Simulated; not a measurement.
A set of 12 reactions (ligand exchange), with CCSD(T)/CBS values in kJ/mol:

| reaction | ΔE |
| --- | --- |
| `NB(O)[SiH2]Cl` + H–F → `NB(O)[SiH2]F` + HCl | -26.2 |
| `CC1=CC(C)=[O+][Al-]([OH])([Cl])[O]1` + HCl → `CC1=CC(C)=[O+][Al-]([Cl])([Cl])[O]1` + H₂O | -40.5 |
| `CO[SiH](C)C#N` + HCl → `CO[SiH](Cl)C#N` + CH₄ | -97.3 |
| `N[SiH2]N[SiH2]N` + `N[SiH](N)F` → `N[SiH2]N[SiH](N)F` + `N[SiH2]N` | -0.2 |
| `BC1(F)CC1` + `OC([SiH3])[SiH3]` → `BOC([SiH3])[SiH3]` + `FC1CC1` | -121.9 |
| `[SiH3][SiH]([SiH3])[SiH3]` + `[OH][GaH2]` → `[SiH3][O][GaH2]` + `[SiH3][SiH2][SiH3]` | -85.6 |
| `CBN(C)[SiH3]` + `C=N[SiH2]N` → `C=N[SiH2]N[SiH3]` + `CBNC` | -22.3 |
| `N[SiH2]N[SiH2]N` + `N[Si](O)(O)O` → `N[SiH2]O[Si](N)(O)O` + `N[SiH2]N` | -56.3 |
| `C=C[CH2][InH][F]` + H–F → `[F][InH][F]` + `C=CC` | -65.5 |
| `N[AsH][GaH2]` + `B[AsH]N` → `B[As](N)[GaH2]` + `N[AsH2]` | -42.3 |
| `[SiH3][SiH]([SiH3])[SiH3]` + `[OH][Ga]([OH])[SH]` → `[OH][Ga]([SH])[O][SiH3]` + `[SiH3][SiH2][SiH3]` | -85.4 |
| `[SiH3][SnH]([Cl])[I]` + HCl → `[SiH3][SnH]([Cl])[Cl]` + HI | 27.7 |

Program: an electronic-structure code. Geometries: PBE0-D4/def2-TZVP. ΔE: electronic, gas phase. CCSD(T)/CBS is the MP2 limit (def2-TZVPP, def2-QZVPP) plus CCSD(T) − MP2 in def2-TZVPP, frozen cores. This one scheme is used for every species. DFT in def2-TZVPP. B3LYP here is the variant with VWN-RPA as its local correlation; programs differ in this. Elements past krypton have def2 core potentials. For As, Ga, I, In, Sn outer-core shells are correlated without core-valence functions, which leaves a few kJ/mol of doubt a bond. Scalar relativity is left out up to krypton. One conformer a species, not always the lowest.

(1) Give the mean, mean absolute and largest difference (level minus CCSD(T)/CBS, kJ/mol) for: PBE-D4, PBE0-D4, ωB97M-V, PBE, B3LYP, HF/def2-TZVPP, MP2/def2-TZVPP, SCS-MP2/def2-TZVPP, CCSD/def2-TZVPP, CCSD(T)/def2-TZVPP, MP2/def2-QZVPP, SCS-MP2/def2-QZVPP, HF/CBS(def2), MP2/CBS(def2). (Best estimate.)

The largest T1 diagnostic in the set is 0.017, for `[F][InH][F]` (customary mark 0.02).

CCSD(T)/CBS is a level of theory with its own doubt, and the functionals carry their triple-zeta basis error, so these figures describe this set and don't rank the functionals.

Answers

(1) Computed: 
```tsv
level	mean	mean absolute	largest
PBE-D4	4.3	6.5	26.1
PBE0-D4	2.9	4.6	17.5
ωB97M-V	-2.4	3.2	-10.5
PBE	3.6	6.5	23.7
B3LYP	-3.9	6.5	-17.9
HF/def2-TZVPP	-11.3	15.0	-36.9
MP2/def2-TZVPP	-0.9	3.1	7.9
SCS-MP2/def2-TZVPP	-3.7	4.6	-13.6
CCSD/def2-TZVPP	-2.2	4.2	-8.6
CCSD(T)/def2-TZVPP	-1.1	2.6	-7.9
MP2/def2-QZVPP	-0.5	3.1	6.7
SCS-MP2/def2-QZVPP	-3.3	3.9	-12.9
HF/CBS(def2)	-12.1	16.0	-39.2
MP2/CBS(def2)	0.2	3.7	7.4
```

Wall times of runs on species here (2 to 18 atoms): PBE-D4/def2-TZVPP single point (40 runs), 0.2 to 4.6 s each on 2 to 4 threads, plus one NVIDIA H100 GPU for 4 of the runs; B97M-V/def2-TZVPP single point (36 runs), 0.45 to 16 s each on 2 to 4 threads, plus one NVIDIA H100 GPU for 2 of the runs; MP2/def2-QZVPP single point (32 runs), 3.5 to 44 s each on 2 to 4 threads, plus one NVIDIA H100 GPU for 4 of the runs; PBE0-D4/def2-TZVP vibrational analysis (34 runs), 0.8 s to 4 min each on 2 to 4 threads. They ran on various AMD EPYC, Arm Neoverse and Intel Xeon processors (where recorded). Some hosts and some GPUs were shared, so the times are rough. The program was a development build.
